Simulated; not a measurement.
Molecule: C$_{2}$HF$_{4}$, net charge -1, singlet state. It need not be the lowest isomer of its formula. Whether it binds its extra electron was not tested at this geometry. 
Structure (B3LYP-D3(BJ)/def2-TZVP minimum search):
SMILES: FC(F)([CH-]F)F
```xyz
7

F      1.8663     0.7347     0.0941
C      1.0669    -0.2863    -0.5697
C     -0.2899    -0.1469    -0.0819
F     -0.5450    -0.1726     1.3352
F     -1.0850    -1.1631    -0.5438
F     -0.9156     1.0284    -0.4284
H      1.4515    -1.2465    -0.2052
```
Charge -1, spin multiplicity 1.

Basis-set convergence of Hartree-Fock and MP2 correlation energies (hartree) with the program. Correlated levels leave the core frozen unless marked. No spin-orbit coupling. No relativistic terms.

```json
[
 {"basis": "aug-cc-pVDZ", "functions": "147", "E(HF)": "-474.08720", "E(corr, MP2)": "-1.10468"},
 {"basis": "aug-cc-pVTZ", "functions": "299", "E(HF)": "-474.21197", "E(corr, MP2)": "-1.37461"},
 {"basis": "aug-cc-pVQZ", "functions": "526", "E(HF)": "-474.24374", "E(corr, MP2)": "-1.47429"}
]
```

Extrapolating the two largest sets (X = 3 and 4) as X^-3: E(corr) = (64·(-1.47429) - 27·(-1.37461))/37 = -1.5470 Eh, an estimate of the basis-set limit. The largest set recovers 95.3 % of it, the smallest 71.4 %.
